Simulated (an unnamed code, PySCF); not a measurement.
This unnamed-code input computes a CCSD(T)/cc-pVDZ energy:

Unnamed-code input:
```yaml
crystal:
  periodic: [false, false, false]
  atoms:
    - {symbol: B, position_ang: [-0.23132054, -0.00707101, 0.79386884]}
    - {symbol: B, position_ang: [0.19449812, 0.00594542, -0.66749799]}
    - {symbol: H, position_ang: [-0.56449004, -0.01725533, 1.93727311]}
    - {symbol: H, position_ang: [0.34513607, 1.04103276, -1.28389129]}
    - {symbol: H, position_ang: [0.40346607, -1.01814949, -1.28523605]}
basis:
  gaussian:
    orbitals: cc-pVDZ
total_charge: -1
magnetization: {spin_polarized: false}
correlation: {method: ccsd_t, electrons: outside_noble_gas}
```

**Question.** Write the same calculation for PySCF and say what it gives.

**Answer.** 
```python
from pyscf import gto, scf, mp, cc as ccmod

mol = gto.M(
    atom='''
    B    -0.23132054   -0.00707101    0.79386884
    B     0.19449812    0.00594542   -0.66749799
    H    -0.56449004   -0.01725533    1.93727311
    H     0.34513607    1.04103276   -1.28389129
    H     0.40346607   -1.01814949   -1.28523605
    ''',
    basis='cc-pvdz',
    charge=-1,
    spin=0,
    verbose=4,
)

mf = scf.RHF(mol)
mf.conv_tol = 1e-10
mf.max_cycle = 100
mf.kernel()
mp2 = mp.MP2(mf, frozen=2).run()
cc = ccmod.CCSD(mf, frozen=2)
cc.max_cycle = 100
cc.kernel()
et = cc.ccsd_t()
print(f'E(CCSD(T)) = {cc.e_tot + et:.9f}')
```
It gives -51.22979 Eh, and the unnamed code -51.22979 Eh, a difference of 0.00 mEh, from the treatment of integrals.
